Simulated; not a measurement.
The numbers below are computed, except where a source is named.
Problem. These are the eigenvalues of the occupied orbitals of an atom or ion with whole-number occupations (Ry). Level of theory: Dirac Kohn-Sham, BLYP, spin-unpolarised, spherical densities, finite nucleus; Fermi nuclear charge, rms radius of each element as measured or else 0.836 A^(1/3) + 0.57 fm (a radial shooting solver on a logarithmic mesh with Libxc functionals).

1s1/2: -13724.03
2s1/2: -2775.161
2p1/2: -2704.670
2p3/2: -1947.558
3s1/2: -740.8738
3p1/2: -705.9484
3p3/2: -523.3664
3d3/2: -468.0339
3d5/2: -436.4616
4s1/2: -209.8575
4p1/2: -192.7256
4p3/2: -140.9359
4d3/2: -114.1207
4d5/2: -105.6716
4f5/2: -70.45381
4f7/2: -67.97871
5s1/2: -53.42720
5p1/2: -45.79917
5p3/2: -31.09716
5d3/2: -19.94933
5d5/2: -17.85673
6s1/2: -9.16374
6p1/2: -6.46975
5f5/2: -4.80091
5f7/2: -4.37275
6p3/2: -3.53118
7s1/2: -0.61163
6d3/2: -0.59168
6d5/2: -0.39170

Which element is it, and in what charge state? The configuration may be excited. Open shells, if any, are shared by 2j + 1.

Solution. Z = 111, roentgenium, charge 0: Rg in [Rn] 5f14 6d10 7s1. The list shows which subshells hold electrons but not how many an open one holds; the 1s level, -6862 hartree, gives Z - s = 117.1 by -(Z - s)^2/2, which with screening and relativity narrows Z to a few neighbours, and the depths of the outer levels then fix element, charge and occupations together.

The calculation behind this took 5.5 s of wall time on one thread (processor not recorded).
